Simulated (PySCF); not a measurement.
**Hs⁹⁶⁺: ionisation energy**

Hs⁹⁶⁺ [Ne] 3s2 (1S) → Hs⁹⁷⁺ [Ne] 3s1 (2S), as a difference of total energies. All numbers are calculated (PySCF 2.14, the non-relativistic Hamiltonian (point nucleus), in an even-tempered Gaussian basis (16 s from 42 bohr⁻², ratio 2.5; 10 p from 55 bohr⁻², ratio 2.5; 4 d from 200 bohr⁻², ratio 2.7; 4 f from 290 bohr⁻², ratio 2.7)). Correlated levels: outer shells: 1s2 frozen; virtual orbitals above 40 to 60 times the deepest correlated orbital energy dropped. The calculations carry no spin-orbit coupling.

```json
{"method": "UHF", "ionisation energy (eV)": "14965.6"}
{"method": "MP2 (outer shells)", "ionisation energy (eV)": "14973.1"}
{"method": "SCS-MP2 (outer shells)", "ionisation energy (eV)": "14974.4"}
{"method": "CCSD (outer shells)", "ionisation energy (eV)": "14976.5"}
{"method": "CCSD(T) (outer shells)", "ionisation energy (eV)": "14976.5"}
```

How much does correlation contribute at CCSD(T) (outer shells)?

14976.5 − (14965.6) = 10.9 eV, measured against UHF.

The gap to the reference is mostly relativistic.

For comparison: 18200 ± 400 eV (theoretical estimate listed by NIST; NIST Atomic Spectra Database, ionization energies).
